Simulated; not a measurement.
Si10H16 rod of 1 cage (charge 0, multiplicity 1)

Method: PBE0-D3(BJ)/def2-SVP // PBE-D3(BJ)/def2-SVP.

The HOMO comes out as -7.86 eV. The dipole moment is 0.00 D. The LUMO is -1.16 eV, the HOMO–LUMO gap is 6.70 eV and the vertical ionisation energy (Delta-SCF) is 9.14 eV. The total energy is -78982.60 eV and the cost is around 40 core-minutes (rough).

Bonded distances (Å): Si1–Si2 2.355, Si1–Si3 2.355, Si1–H11 1.509, Si1–H12 1.509, Si2–Si4 2.355, Si2–Si5 2.355, Si2–H13 1.511, Si3–Si6 2.355, Si3–Si7 2.355, Si3–H14 1.511, Si4–Si8 2.355, Si4–H15 1.509, Si4–H16 1.509, Si5–Si9 2.355, Si5–H17 1.509, Si5–H18 1.509, Si6–Si8 2.355, Si6–H19 1.509, Si6–H20 1.509, Si7–Si9 2.355, Si7–H21 1.509, Si7–H22 1.509, Si8–Si10 2.355, Si8–H23 1.511, Si9–Si10 2.355, Si9–H24 1.511, Si10–H25 1.509, Si10–H26 1.509. Angles (°): Si2–Si1–Si3 109.7, Si2–Si1–H11 109.7, Si2–Si1–H12 109.7, Si3–Si1–H11 109.7, Si3–Si1–H12 109.7, H11–Si1–H12 108.2, Si1–Si2–Si4 109.3, Si1–Si2–Si5 109.3, Si1–Si2–H13 109.6, Si4–Si2–Si5 109.3, Si4–Si2–H13 109.6, Si5–Si2–H13 109.6, Si1–Si3–Si6 109.3, Si1–Si3–Si7 109.3, Si1–Si3–H14 109.6, Si6–Si3–Si7 109.3, Si6–Si3–H14 109.6, Si7–Si3–H14 109.6, Si2–Si4–Si8 109.7, Si2–Si4–H15 109.7, Si2–Si4–H16 109.7, Si8–Si4–H15 109.7, Si8–Si4–H16 109.7, H15–Si4–H16 108.2, Si2–Si5–Si9 109.7, Si2–Si5–H17 109.7, Si2–Si5–H18 109.7, Si9–Si5–H17 109.7, Si9–Si5–H18 109.7, H17–Si5–H18 108.2, Si3–Si6–Si8 109.7, Si3–Si6–H19 109.7, Si3–Si6–H20 109.7, Si8–Si6–H19 109.7, Si8–Si6–H20 109.7, H19–Si6–H20 108.2, Si3–Si7–Si9 109.7, Si3–Si7–H21 109.7, Si3–Si7–H22 109.7, Si9–Si7–H21 109.7, Si9–Si7–H22 109.7, H21–Si7–H22 108.2, Si4–Si8–Si6 109.3, Si4–Si8–Si10 109.3, Si4–Si8–H23 109.6, Si6–Si8–Si10 109.3, Si6–Si8–H23 109.6, Si10–Si8–H23 109.6, Si5–Si9–Si7 109.3, Si5–Si9–Si10 109.3, Si5–Si9–H24 109.6, Si7–Si9–Si10 109.3, Si7–Si9–H24 109.6, Si10–Si9–H24 109.6, Si8–Si10–Si9 109.7, Si8–Si10–H25 109.7, Si8–Si10–H26 109.7, Si9–Si10–H25 109.7, Si9–Si10–H26 109.7, H25–Si10–H26 108.2.
